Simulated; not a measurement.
Born–Oppenheimer molecular dynamics of BClH4O2 (8 atoms, charge 0, multiplicity 1). It starts at the highest image of a converged band. Of that band: Neighbouring images differ by up to 1.5 eV, so the band resolves the path poorly. A vibrational analysis at the climbing image gives one clearly imaginary mode, 1377i cm⁻¹: a first-order saddle point.

Theory: RKS PBE0/def2-SVP.

```
ensemble                      : NVE (velocity Verlet)
time step                     : 0.5 fs
steps asked                   : 200
starting velocities drawn for : 300 K
seed                          : 11014
```

Frames 5 fs apart, positions in Å, forces in eV/Å.

Velocities at 25.0 fs (Å/ps):

```
B -6.94 -19.87 5.27
H -0.67 -41.91 21.43
Cl 0.08 1.71 -0.39
O 0.65 2.23 -4.45
H -15.98 4.16 -26.42
O 3.29 3.29 4.01
H 13.15 15.34 -21.94
H 12.67 87.67 -8.93
```

```xyz
8
Properties=species:S:1:pos:R:3:forces:R:3 time_fs=25.0 energy_less_start_eV=-0.715 T=1223
B -0.107 0.030 0.241 -0.82 0.29 0.74
H -0.379 -0.452 1.322 0.17 -0.09 0.25
Cl 1.502 -0.532 -0.398 0.33 -0.03 -0.26
O -1.173 0.173 -0.646 0.83 -0.03 0.13
H -1.123 -0.640 -1.162 -0.32 0.16 -0.40
O 0.316 1.674 0.857 -2.08 -0.55 1.01
H 1.234 1.748 0.679 1.79 0.15 -0.38
H 0.232 1.574 1.838 0.09 0.11 -1.10
8
Properties=species:S:1:pos:R:3:forces:R:3 time_fs=30.0 energy_less_start_eV=-0.654 T=1144
B -0.151 -0.068 0.277 -0.50 -0.06 0.21
H -0.360 -0.627 1.384 -0.01 0.62 -0.77
Cl 1.503 -0.523 -0.400 -0.02 0.00 -0.05
O -1.164 0.181 -0.667 0.80 -0.12 1.11
H -1.225 -0.549 -1.292 0.11 0.14 -0.05
O 0.332 1.688 0.872 0.85 0.37 0.25
H 1.274 1.814 0.578 -1.16 -0.29 0.32
H 0.292 2.002 1.808 -0.06 -0.65 -1.00
8
Properties=species:S:1:pos:R:3:forces:R:3 time_fs=35.0 energy_less_start_eV=-0.436 T=863
B -0.204 -0.164 0.311 0.53 0.91 -3.06
H -0.352 -0.695 1.335 -0.54 -0.21 1.05
Cl 1.504 -0.515 -0.403 -0.44 -0.06 0.27
O -1.142 0.185 -0.673 0.23 -0.53 1.27
H -1.305 -0.408 -1.425 0.53 0.31 0.62
O 0.350 1.706 0.889 0.17 -0.44 -0.98
H 1.220 1.839 0.480 -0.18 -0.26 -0.05
H 0.331 2.287 1.639 -0.30 0.28 0.89
8
Properties=species:S:1:pos:R:3:forces:R:3 time_fs=40.0 energy_less_start_eV=-0.332 T=729
B -0.247 -0.246 0.292 1.15 0.12 -0.68
H -0.446 -0.756 1.415 -0.08 0.58 -0.96
Cl 1.503 -0.507 -0.404 -0.73 -0.25 0.45
O -1.117 0.185 -0.657 -0.61 0.04 1.61
H -1.279 -0.245 -1.484 0.36 -0.36 -0.51
O 0.368 1.723 0.903 -0.67 1.43 1.45
H 1.159 1.815 0.379 0.60 0.04 -0.33
H 0.312 2.530 1.495 -0.02 -1.60 -1.03
8
Properties=species:S:1:pos:R:3:forces:R:3 time_fs=45.0 energy_less_start_eV=-0.383 T=796
B -0.264 -0.322 0.253 1.95 0.43 -0.16
H -0.565 -0.718 1.343 0.16 -0.09 0.02
Cl 1.496 -0.501 -0.402 -0.74 -0.52 0.42
O -1.104 0.182 -0.625 -1.99 -0.37 -1.25
H -1.144 -0.106 -1.553 0.53 0.36 0.68
O 0.384 1.750 0.924 1.51 -1.45 -1.46
H 1.124 1.779 0.254 -1.16 0.07 1.17
H 0.271 2.609 1.272 -0.26 1.57 0.58
8
Properties=species:S:1:pos:R:3:forces:R:3 time_fs=50.0 energy_less_start_eV=-0.507 T=955
B -0.240 -0.388 0.209 0.88 0.96 0.20
H -0.652 -0.697 1.277 0.44 -0.49 0.42
Cl 1.484 -0.498 -0.398 -0.48 -0.69 0.22
O -1.117 0.175 -0.605 -1.14 -0.61 -1.53
H -0.891 0.095 -1.545 0.09 0.40 0.31
O 0.407 1.774 0.942 -1.20 1.99 1.86
H 1.015 1.770 0.235 1.33 -0.04 -1.38
H 0.208 2.740 1.072 0.08 -1.51 -0.11
8
Properties=species:S:1:pos:R:3:forces:R:3 time_fs=55.0 energy_less_start_eV=-0.553 T=1014
B -0.201 -0.432 0.170 -1.80 0.95 1.44
H -0.630 -0.782 1.280 0.78 -0.24 -0.78
Cl 1.470 -0.500 -0.392 0.42 -0.62 -0.23
O -1.144 0.159 -0.609 1.37 -0.63 -1.26
H -0.649 0.374 -1.436 -0.97 0.07 0.49
O 0.429 1.815 0.969 1.13 0.81 -1.40
H 0.999 1.750 0.153 -0.61 -0.11 1.39
H 0.111 2.724 0.860 -0.31 -0.23 0.36
8
Properties=species:S:1:pos:R:3:forces:R:3 time_fs=60.0 energy_less_start_eV=-0.602 T=1075
B -0.194 -0.456 0.156 -1.54 0.94 -0.51
H -0.460 -0.946 1.173 -0.37 -0.67 0.80
Cl 1.458 -0.506 -0.387 1.10 -0.28 -0.54
O -1.154 0.133 -0.630 1.67 0.08 0.12
H -0.602 0.685 -1.227 -0.99 -0.44 -0.11
O 0.459 1.868 0.988 -0.23 0.24 0.48
H 0.970 1.690 0.204 0.66 -0.07 -0.36
H -0.034 2.655 0.745 -0.30 0.18 0.13
8
Properties=species:S:1:pos:R:3:forces:R:3 time_fs=65.0 energy_less_start_eV=-0.456 T=889
B -0.221 -0.464 0.142 -0.01 -1.26 1.06
H -0.352 -1.208 1.144 -0.68 0.84 -0.95
Cl 1.454 -0.514 -0.386 1.12 0.10 -0.52
O -1.143 0.108 -0.649 -0.31 0.40 0.71
H -0.764 0.898 -1.055 -0.13 -0.32 -0.47
O 0.487 1.929 1.007 -1.50 1.04 -0.31
H 1.026 1.647 0.256 0.03 0.34 -0.01
H -0.225 2.546 0.664 1.48 -1.13 0.49
8
Properties=species:S:1:pos:R:3:forces:R:3 time_fs=70.0 energy_less_start_eV=-0.337 T=736
B -0.248 -0.494 0.143 1.20 -0.55 -0.86
H -0.403 -1.327 0.968 -0.83 -0.01 0.49
Cl 1.456 -0.521 -0.389 0.69 0.22 -0.12
O -1.133 0.091 -0.660 -1.24 1.07 0.50
H -0.987 1.003 -0.965 0.25 -0.91 -0.18
O 0.505 1.994 1.027 2.17 -1.25 0.59
H 1.100 1.668 0.314 -0.59 0.44 0.63
H -0.249 2.349 0.623 -1.64 0.98 -1.05
8
Properties=species:S:1:pos:R:3:forces:R:3 time_fs=75.0 energy_less_start_eV=-0.298 T=686
B -0.253 -0.539 0.128 0.25 -0.68 -1.17
H -0.633 -1.421 0.866 0.18 0.40 0.17
Cl 1.464 -0.527 -0.392 0.10 0.05 0.33
O -1.142 0.084 -0.661 -1.01 -0.42 1.09
H -1.142 0.983 -0.951 0.53 0.48 -0.61
O 0.526 2.055 1.051 -2.77 0.71 -0.12
H 1.131 1.744 0.399 0.95 -0.42 -0.88
H -0.314 2.214 0.521 1.76 -0.12 1.19
8
Properties=species:S:1:pos:R:3:forces:R:3 time_fs=80.0 energy_less_start_eV=-0.314 T=705
B -0.252 -0.596 0.087 -1.01 -0.49 -0.86
H -0.820 -1.440 0.817 1.18 0.61 -0.26
Cl 1.472 -0.532 -0.393 -0.23 -0.13 0.44
O -1.165 0.078 -0.648 -0.56 0.54 0.67
H -1.170 0.961 -1.043 0.68 -0.65 -0.15
O 0.533 2.119 1.074 1.68 -0.45 -0.35
H 1.234 1.803 0.446 -0.81 0.42 0.96
H -0.234 2.091 0.525 -0.92 0.15 -0.45
```

Of the whole run (100 fs, mean temperature of the second half 867 K): The conserved energy stayed within 0.28 meV per atom of its start (net change 0.16 meV per atom), so the integration is sound. The kinetic energy rose, since the run started high on the potential surface and went downhill. It ends in pieces (BClH2O + H2O), so much of that is their flight and rotation, not heat. A run of 0.1 ps of so small a system gives no equilibrium averages. The orbitals stay closed-shell, which can raise the energy where a bond breaks towards radicals; this wasn't checked here.

Run time: 9.1 min on 1 thread of Arm Neoverse V1, on a shared host, peak memory 0.14 GiB.
